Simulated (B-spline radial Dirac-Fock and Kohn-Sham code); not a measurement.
# Diagram lines of Np⁵⁺

System: the Np⁵⁺ ion, [Rn] 7s2 (not the ground configuration).

The run's input, task.json:

```json
{"items": [{
  "Z": 93,
  "q": 5,
  "cfg": [[1, 0, 2], [2, 0, 2], [2, 1, 6], [3, 0, 2], [3, 1, 6], [3, 2, 10], [4, 0, 2], [4, 1, 6], [4, 2, 10], [4, 3, 14], [5, 0, 2], [5, 1, 6], [5, 2, 10], [6, 0, 2], [6, 1, 6], [7, 0, 2]],
  "A": 237,
  "rrms": 5.7436,
  "do": ["binding"]
}]}
```

Launch: `python xray_run.py task.json out`

These are calculated numbers from a radial finite-basis atomic code; the model is Dirac-Fock (average of configuration) total-energy differences with a finite nucleus, the Breit interaction including its frequency dependence, and self-energy and vacuum-polarisation corrections. A line energy is the difference of two single-hole energies; the list is a selection of electric-dipole transitions between resolved j subshells. Correlation energy is missing from these numbers.

| line | energy (eV) | wavelength (Å) |
| --- | --- | --- |
| Kβ2' | 117569.1 | 0.10546 |
| Kβ2'' | 117322.9 | 0.10568 |
| Kβ1 | 114217.9 | 0.10855 |
| Kβ3 | 113287.8 | 0.10944 |
| Kα1 | 101052.2 | 0.12269 |
| Kα2 | 97061.6 | 0.12774 |
| Lγ4 | 22219.7 | 0.55799 |
| Lγ6 | 21493.4 | 0.57685 |
| Lγ3 | 21340.2 | 0.58099 |
| Lγ2 | 21094.0 | 0.58777 |
| Lγ1 | 20779.4 | 0.59667 |
| Lγ5 | 20090.7 | 0.61712 |
| Lβ3 | 17989.0 | 0.68922 |
| Lβ1 | 17746.4 | 0.69864 |
| Lβ5 | 17512.0 | 0.70800 |
| Lβ7 | 17267.4 | 0.71802 |
| Lβ4 | 17058.9 | 0.72680 |
| Lβ2 | 16833.9 | 0.73651 |
| Lβ15 | 16788.8 | 0.73849 |
| Lβ6 | 16100.1 | 0.77008 |
